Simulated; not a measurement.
The numbers below are computed, except where a source is named.
The rhenium ion Re3+, 72 electrons, occupied as [Xe] 4f13 5d5 (not the ground configuration).

Code: a radial shooting solver on a logarithmic mesh with Libxc functionals. Model: non-relativistic Kohn-Sham, PBE, spin-polarised, spherical densities, point nucleus; open shells are filled with parallel spins first (spin-orbit coupling, left out, can overturn this in heavy ions); relativity is left out, which matters for an element this heavy.

Energy parts (eV):
| part | energy |
|---|---|
| total | -429518.78 |
| kinetic | 429410.92 |
| electron-nucleus | -1020011.02 |
| Hartree | 169576.59 |
| exchange-correlation | -8495.27 |

Orbitals (lengths in bohr, moments of r in powers of bohr):
orbital,occ.,eigenvalue (eV),<r>,<1/r>
1s down,1,-65605.08,0.02020,74.45
1s up,1,-65605.08,0.02020,74.45
2s up,1,-10853.44,0.08527,17.47
2s down,1,-10853.03,0.08527,17.47
2p up,3,-10411.33,0.07212,17.51
2p down,3,-10411.03,0.07212,17.51
3s up,1,-2525.355,0.2163,6.729
3s down,1,-2524.402,0.2163,6.730
3p up,3,-2319.793,0.2064,6.680
3p down,3,-2318.914,0.2064,6.681
3d up,5,-1936.515,0.1809,6.604
3d down,5,-1935.749,0.1809,6.605
4s up,1,-544.7697,0.4798,2.919
4s down,1,-543.3759,0.4799,2.918
4p up,3,-458.2190,0.4859,2.829
4p down,3,-456.8141,0.4860,2.828
4d up,5,-300.2228,0.4994,2.638
4d down,5,-298.7572,0.4994,2.637
5s up,1,-103.7662,1.117,1.180
5s down,1,-100.3187,1.110,1.190
4f up,7,-92.6304,0.5504,2.248
4f down,6,-90.9710,0.5485,2.252
5p up,3,-77.5575,1.219,1.072
5p down,3,-73.8406,1.212,1.081
5d up,5,-37.3016,1.586,0.8111
5d down,0,-33.3742,1.605,0.8065

The highest occupied level is 5d up at -37.302 eV. The electron density at the nucleus is 3.022e+05 e/bohr^3. The spin density at the nucleus is -4.211 e/bohr^3 (1s -0.042, 2s -0.490, 3s -1.458, 4s 1.035, 5s -3.257).

Time and hardware: the run behind this needed 0.18 s (wall time) on one thread (processor not recorded).
